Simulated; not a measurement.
Reactions of `O=CN=C[SiH3]`.

Computed with an electronic-structure code on PBE0-D4/def2-TZVP structures; ΔE is electronic, products minus reactants. CCSD(T)/CBS is the MP2 limit (def2-TZVPP, def2-QZVPP) plus CCSD(T) − MP2 in def2-TZVPP, frozen cores. This one scheme is used for every species. Double bonds are as drawn, so ΔE can hold a change between cis and trans. DFT in def2-TZVPP. For Br, Se outer-core shells are correlated without core-valence functions, which leaves a few kJ/mol of doubt a bond. Scalar relativity is left out up to krypton. Each species was taken in one conformer, which may not be the lowest.

```
                                                                     reaction  CCSD(T)/CBS(def2) (kJ/mol)
                          `O=C/N=C\[SiH3]` + `N#CO` → `N#COC=O` + `N=C[SiH3]`                           9
                        `O=C/N=C\[SiH3]` + `C=C=O` → `O=C=C[SiH3]` + `C=NC=O`                         -42
`O=C/N=C\[SiH3]` + `O[SiH](Br)O[SiH3]` → `[SiH3]O[SiH](Br)O[SiH3]` + `C=NC=O`                        -116
`O=C/N=C\[SiH3]` + `[SiH3]C1O[SiH2]1` → `O=CC1([SiH3])O[SiH2]1` + `N=C[SiH3]`                           ?
 `O=C/N=C\[SiH3]` + `[AlH2][NH][SiH3]` → `[AlH2][N]([SiH3])[SiH3]` + `C=NC=O`                         -65
         `O=C/N=C\[SiH3]` + `O[SiH2][SeH]` → `O[SiH]([SiH3])[SeH]` + `C=NC=O`                         -11
          `O=C/N=C\[SiH3]` + `CO[SiH](O)Cl` → `CO[SiH](Cl)O[SiH3]` + `C=NC=O`                           ?
              `O=C/N=C\[SiH3]` + `C[SiH](O)O` → `C[SiH](O)O[SiH3]` + `C=NC=O`                        -115
```

(1) Fill in the missing values. (An estimate is asked.)

Largest T1 diagnostic: 0.017, for `O=C/N=C\[SiH3]`.

Results:

(1) Computed: `O=C/N=C\[SiH3]` + `[SiH3]C1O[SiH2]1` → `O=CC1([SiH3])O[SiH2]1` + `N=C[SiH3]`: -6.0 kJ/mol; `O=C/N=C\[SiH3]` + `CO[SiH](O)Cl` → `CO[SiH](Cl)O[SiH3]` + `C=NC=O`: -115.1 kJ/mol.

Wall times of runs on species here (4 to 13 atoms): PBE0-D4/def2-TZVPP single point (19 runs), 0.8 to 11 s each on 2 to 4 threads, plus one NVIDIA H100 GPU for 3 of the runs; PBE0-D4/def2-TZVP vibrational analysis (13 runs), 21 s to 3 min each on 2 to 4 threads. They ran on various AMD EPYC, Arm Neoverse and Intel Xeon processors (where recorded). Some hosts and some GPUs were shared with other jobs. The program was a development build.
